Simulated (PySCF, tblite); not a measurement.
Isomers of C9H8FP, one GFN2-xTB conformer each. Single-point energies are computed at PBE0/pcSseg-1 (PySCF, gas phase, no added dispersion term), electronic only.

| SMILES | GFN2-xTB relative energy (kcal/mol) |
| --- | --- |
| Cp1c(F)cc2ccccc21 | 3.6 |
| C=C/P=C(\F)c1ccccc1 | 37.2 |
| CC#CPc1cccc(F)c1 | 38.5 |
| C=C/C=P\c1cccc(F)c1 | 36.1 |
| Cc1[pH]c2ccccc2c1F | 0.0 |
| Cc1c(F)[pH]c2ccccc12 | 0.3 |

Conformers: `[CH2:1]=[CH:2]/[P:3]=[C:4](\[F:5])[c:6]1[cH:7][cH:8][cH:9][cH:10][cH:11]1` with C1–C2–P3–C4 180°, P3–C4–C6–C7 180°; `[CH3:1][C:2]#[C:3][PH:4][c:5]1[cH:6][cH:7][cH:8][c:9]([F:10])[cH:11]1` with C3–P4–C5–C6 -46°; `[CH2:1]=[CH:2]/[CH:3]=[P:4]\[c:5]1[cH:6][cH:7][cH:8][c:9]([F:10])[cH:11]1` with C1–C2–C3–P4 -179°, C3–P4–C5–C6 -118°.

Q: What does PBE0/pcSseg-1 give for the same structures?

A: 
| SMILES | PBE0/pcSseg-1 E (Eh) | PBE0/pcSseg-1 (kcal/mol) | GFN2-xTB (kcal/mol) | point group |
| --- | --- | --- | --- | --- |
| Cc1[pH]c2ccccc2c1F | -788.25686 | 0.0 | 0.0 | – |
| Cp1c(F)cc2ccccc21 | -788.25172 | 3.2 | 3.6 | C1 |
| Cc1c(F)[pH]c2ccccc12 | -788.25134 | 3.5 | 0.3 | – |
| C=C/C=P\c1cccc(F)c1 | -788.21021 | 29.3 | 36.1 | C1 |
| C=C/P=C(\F)c1ccccc1 | -788.20924 | 29.9 | 37.2 | Cs |
| CC#CPc1cccc(F)c1 | -788.19149 | 41.0 | 38.5 | C1 |

Both levels put the same isomer lowest; measured from each level's own lowest isomer, the values differ by up to 7.3 kcal/mol (C=C/P=C(\F)c1ccccc1: 37.2 against 29.9). Neighbours under 2.5 kcal/mol apart (Cp1c(F)cc2ccccc21 and Cc1c(F)[pH]c2ccccc12; C=C/C=P\c1cccc(F)c1 and C=C/P=C(\F)c1ccccc1) can change places with a better method, another conformer or zero-point energy.

Q: Which frontier levels, dipoles and rotational constants go with these structures?

A: 
| SMILES | HOMO (eV, PBE0/pcSseg-1) | LUMO (eV) | dipole (D) | A, B, C (MHz) |
| --- | --- | --- | --- | --- |
| Cc1[pH]c2ccccc2c1F | -6.49 | -1.16 | 1.02 | 1754, 829.0, 567.4 |
| Cp1c(F)cc2ccccc21 | -6.51 | -1.24 | 1.92 | 1912, 773.1, 593.8 |
| Cc1c(F)[pH]c2ccccc12 | -6.45 | -1.10 | 1.83 | 1753, 821.3, 563.6 |
| C=C/C=P\c1cccc(F)c1 | -6.70 | -2.22 | 1.58 | 1426, 633.0, 519.3 |
| C=C/P=C(\F)c1ccccc1 | -6.22 | -2.31 | 0.89 | 2938, 495.4, 423.9 |
| CC#CPc1cccc(F)c1 | -6.71 | -0.70 | 2.67 | 2020, 467.0, 409.0 |

Q: What happens when harmonic zero-point energies from GFN2-xTB frequencies are added?

A: 
```
              SMILES  ZPE (kcal/mol)  electronic (kcal/mol)  with ZPE (kcal/mol)
  Cc1[pH]c2ccccc2c1F            86.6                    0.0                  0.0
   Cp1c(F)cc2ccccc21            87.3                    3.2                  4.0
Cc1c(F)[pH]c2ccccc12            86.7                    3.5                  3.6
 C=C/C=P\c1cccc(F)c1            86.6                   29.3                 29.3
 C=C/P=C(\F)c1ccccc1            86.6                   29.9                 29.9
    CC#CPc1cccc(F)c1            84.8                   41.0                 39.2
```

The zero-point energies span 2.5 kcal/mol. The lowest isomer stays, but the order above it changes.

Q: As an exercise, what shares would exp(−E/RT) give at 298.15 K from these electronic energies alone (no entropy, no degeneracies)?

A: RT = 0.592 kcal/mol: Cc1[pH]c2ccccc2c1F 99.3 %, Cp1c(F)cc2ccccc21 0.4 %, Cc1c(F)[pH]c2ccccc12 0.3 %, C=C/C=P\c1cccc(F)c1 under 0.1 %, C=C/P=C(\F)c1ccccc1 under 0.1 %, CC#CPc1cccc(F)c1 under 0.1 %.

Wall-clock times with 19 atoms in the input, where recorded: PBE0/pcSseg-1 NMR shielding in PySCF (6 runs), 52 s to 2.4 min each. They ran on one thread of Arm Neoverse N1 or Arm Neoverse V1 (where recorded). The times give a sense of scale. Some hosts were shared, so the times are rough.
